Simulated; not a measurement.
The francium ion Fr64+, configuration [Ar] 3d5 (the NIST ground configuration).

Method: scalar-relativistic Kohn-Sham, LDA (Slater exchange, VWN5 correlation), spin-polarised, spherical densities, finite nucleus; open shells are filled with parallel spins first (spin-orbit coupling, left out, can overturn this in heavy ions); Fermi nuclear charge, rms radius 5.6951 fm; computed with a radial shooting solver on a logarithmic mesh with Libxc functionals.

Energy parts (hartree):
| part | energy |
|---|---|
| total | -20070.7169 |
| kinetic | 23616.9124 |
| electron-nucleus | -45976.6029 |
| Hartree | 2532.1799 |
| exchange-correlation | -243.2062 |

Orbitals (lengths in bohr, moments of r in powers of bohr):
| orbital | occ. | eigenvalue (hartree) | <1/r> | <r^4> |
|---|---|---|---|---|
| 1s up | 1 | -3890.615 | 111.3 | 2.628e-07 |
| 1s down | 1 | -3890.579 | 111.3 | 2.627e-07 |
| 2s up | 1 | -847.5558 | 26.31 | 0.00003610 |
| 2s down | 1 | -846.4676 | 26.33 | 0.00003599 |
| 2p up | 3 | -743.2511 | 22.60 | 0.00003092 |
| 2p down | 3 | -742.3253 | 22.62 | 0.00003080 |
| 3s up | 1 | -318.8733 | 10.19 | 0.001090 |
| 3s down | 1 | -317.5993 | 10.16 | 0.001097 |
| 3p up | 3 | -288.9219 | 9.137 | 0.001185 |
| 3p down | 3 | -287.6700 | 9.112 | 0.001194 |
| 3d up | 5 | -264.1201 | 8.534 | 0.0008290 |
| 3d down | 0 | -262.5761 | 8.518 | 0.0008391 |

The highest occupied level is 3d up at -7187.1 eV. The electron density at the nucleus is 4.415e+06 e/bohr^3 (large components only).

Cost: the calculation behind this needed 0.13 s on one thread (processor not recorded).
